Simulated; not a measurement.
Breaking the B1–F4 bond in BFH4O (SMILES BF.O) (multiplicity 1 held, fragments rigid). Energies count from the point at 1.376 Å.
Geometry at that point (charge 0, multiplicity 1):
```
atom    x (Å)    y (Å)    z (Å)
----  -------  -------  -------
B     -0.6971   0.2421   0.1535
H     -0.9335   0.3911   1.3210
H     -1.5498  -0.1785  -0.5795
F      0.1568   1.1684  -0.4011
O      0.3463  -1.1962   0.2463
H      1.1241  -0.9713   0.7764
H      0.6629  -1.3976  -0.6458
```

Signs of static correlation in cc-pVDZ, with CASSCF(6,4), from runs.

```tsv
R (Å)	T1 of restricted CCSD	⟨S²⟩ of UHF	largest double amplitude of restricted CCSD	weight of the CASSCF reference in MRCISD	CASSCF natural occupations
1.101	0.009	0.000	0.034	0.904	2.00 2.00 1.99 0.01
1.239	0.010	0.000	0.029	0.903	2.00 2.00 1.99 0.01
1.376	0.011	0.000	0.027	0.902	2.00 2.00 1.99 0.01
1.514	0.012	0.000	0.028	0.901	2.00 2.00 1.98 0.02
1.652	0.013	0.000	0.027	0.900	2.00 2.00 1.97 0.03
1.858	0.016	0.000	0.046	0.900	2.00 2.00 1.96 0.04
2.065	0.020	0.000	?	0.899	2.00 2.00 1.94 0.06
2.409	0.030	0.426	0.125	0.899	2.00 2.00 1.88 0.12
2.753	0.046	0.849	0.185	0.900	2.00 2.00 1.75 0.25
3.166	0.078	0.963	0.304	0.902	2.00 2.00 1.47 0.53
3.716	?	0.998	0.689	0.903	2.00 2.00 1.21 0.79
4.405	0.262	1.005	1.685	0.903	2.00 2.00 1.07 0.93
```

Task: Some entries are withheld; supply them.

Result: 
- 2.065, largest double amplitude of restricted CCSD: 0.083
- 3.716, T1 of restricted CCSD: 0.149

Doubts at one or more of the structures used: active orbitals that take no part (SC-NEVPT2 on CASSCF(6,4)/cc-pVDZ); a restricted determinant that unrestricted orbitals would lower (R-CCSD(T)/cc-pVDZ); T1 above 0.05 (R-CCSD(T)/cc-pVDZ, U-CCSD(T)/cc-pVDZ); other coupled-cluster roots lie near (R-CCSD(T)/cc-pVDZ); a spin-contaminated determinant (U-CCSD(T)/cc-pVDZ).
